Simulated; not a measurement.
Reactions of BClFH4NSi (`N[SiH](F)BCl`).

Gas-phase electronic energies from the program, PBE0-D4/def2-TZVP geometries. CBS: MP2 limit from def2 TZ/QZ plus the TZ coupled-cluster correction, frozen cores. This one scheme is used for every species, atoms too. DFT in def2-TZVPP. Open shells (•) are unrestricted, without spin–orbit coupling. Spin–orbit coupling would lower the free atoms: a little for B, Cl, F, Si. For Br, Ge outer-core shells are correlated without core-valence functions, so the limit isn't a true one: a few kJ/mol of doubt a bond, and 10 to 20 or more in all where bonds break to atoms. Scalar relativity is left out up to krypton. Each species was taken in one conformer, which may not be the lowest. Close contacts that the SMILES don't draw, and that count in the energies: Cl···Al 2.55 Å in `[CH3][Al]([CH3])[O]BCl`.

```csv
reaction,CCSD(T)/CBS(def2) (kcal/mol)
`N[SiH](F)BCl` + `[NH2][GeH2][OH]` → `[NH2][GeH2][O][SiH](N)F` + `BCl`,?
`N[SiH](F)BCl` + `F[SiH2][SiH]1C[SiH2]1` → `N[SiH](F)[SiH2]F` + `ClB[SiH]1C[SiH2]1`,?
`N[SiH](F)BCl` + `OCC(F)(F)F` → `FC(F)(F)COBCl` + `N[SiH2]F`,-38.3
`N[SiH](F)BCl` + HBr → `ClBBr` + `N[SiH2]F`,-25.4
`N[SiH](F)BCl` + `[CH3][Al]([CH3])[OH]` → `[CH3][Al]([CH3])[O]BCl` + `N[SiH2]F`,-45.6
`N[SiH](F)BCl` → B• + Cl• + F• + 4 H• + N• + Si•,762.4
`N[SiH](F)BCl` → `BCl` + `N[Si]F`,26.4
`N[SiH](F)BCl` + `N[SiH2]S` → `N[SiH2]S[SiH](N)F` + `BCl`,?
`N[SiH](F)BCl` + `N[SiH](N)Cl` → `N[Si@H](F)N[Si@@H](N)Cl` + `BCl`,-24.6
`N[SiH](F)BCl` + `N[SiH](N)F` → `N[Si@H](F)N[Si@H](N)F` + `BCl`,-25.3
```

(1) Fill in the missing values. (An estimate is asked.)

Largest T1 diagnostic: 0.015, for `ClB[SiH]1C[SiH2]1`.

Results:

(1) The program gave: `N[SiH](F)BCl` + `[NH2][GeH2][OH]` → `[NH2][GeH2][O][SiH](N)F` + `BCl`: -40.7 kcal/mol; `N[SiH](F)BCl` + `F[SiH2][SiH]1C[SiH2]1` → `N[SiH](F)[SiH2]F` + `ClB[SiH]1C[SiH2]1`: -0.8 kcal/mol; `N[SiH](F)BCl` + `N[SiH2]S` → `N[SiH2]S[SiH](N)F` + `BCl`: -24.6 kcal/mol.

Wall-clock times of runs on species here (2 to 14 atoms): PBE0-D4/def2-TZVPP single point (21 runs), 0.5 to 8.1 s each on 2 to 4 threads, plus one NVIDIA H100 GPU for 6 of the runs; PBE0-D4/def2-TZVP vibrational analysis (11 runs), 3.1 s to 4.7 min each on 2 to 4 threads. They ran on various AMD EPYC, Arm Neoverse and Intel Xeon processors (where recorded). Some hosts and some GPUs were shared with other jobs. The program was a development build.
